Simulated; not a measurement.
`[Cl][Zn][Br]` + HBr → `[Br][Zn][Br]` + HCl at 500 K and 1 bar (ligand exchange at a Zn–Cl bond).

Program: an electronic-structure code. Geometries: PBE0-D4/def2-TZVP. ΔE: electronic, gas phase. CCSD(T)/CBS adds triple-zeta CCSD(T) − MP2 to the extrapolated MP2 energy (def2 sets, frozen cores). This one scheme is used for every species. For Br outer-core shells are correlated without core-valence functions, which leaves a few kJ/mol of doubt a bond. Scalar relativity is left out up to krypton.

```
       species  CCSD(T)/CBS energy (Eh)  H − E (kJ/mol)  S (J/(mol·K))
`[Cl][Zn][Br]`              -4811.59312            32.1          324.9
           HBr              -2573.91920            30.5          213.7
`[Br][Zn][Br]`              -6925.13790            31.8          331.3
           HCl               -460.38127            32.5          201.9
```

H − E and S are ideal-gas, rigid-rotor, harmonic terms from PBE0-D4/def2-TZVP. 1 Eh = 2625.50 kJ/mol, R = 8.31446 J/(mol·K).

By hand: ΔE, ΔH, ΔS and ΔG.

ΔE = (-6925.13790) + (-460.38127) − (-4811.59312) − (-2573.91920) = -0.00685 Eh = -18.0 kJ/mol. Δ(H − E) = 31.8 + 32.5 − 32.1 − 30.5 = 1.7, so ΔH = -16.3 kJ/mol. ΔS = 331.3 + 201.9 − 324.9 − 213.7 = -5.4 J/(mol·K). ΔG = -16.3 − 500 × (-5.4)/1000 = -13.6 kJ/mol.

By hand: the equilibrium constant, and the temperature at which ΔG would vanish if ΔH and ΔS stayed fixed.

log₁₀ K = −ΔG/(RT ln 10) = 1.4. ΔG = 0 at ΔH/ΔS = 3019 K, far beyond where these terms or the molecules hold.

The number of gas molecules stays the same, so ΔS is small and ΔH decides. A doubt of 5 kJ/mol in ΔE shifts log₁₀ K by 0.5 here. These are equilibria of isolated gas molecules and say nothing of rates. Largest T1 diagnostic: 0.011 (customary marks: 0.02 for closed shells, 0.045 for open ones).

Wall times of runs on species here (2 to 3 atoms): PBE0-D4/def2-TZVP relaxation (4 runs), 0.65 to 16 s each; PBE0-D4/def2-TZVP vibrational analysis (4 runs), 1.5 to 23 s each. They ran on 2 to 4 threads of AMD EPYC 7R13 or Arm Neoverse V2 (where recorded). Some hosts were shared, and the program was a development build.
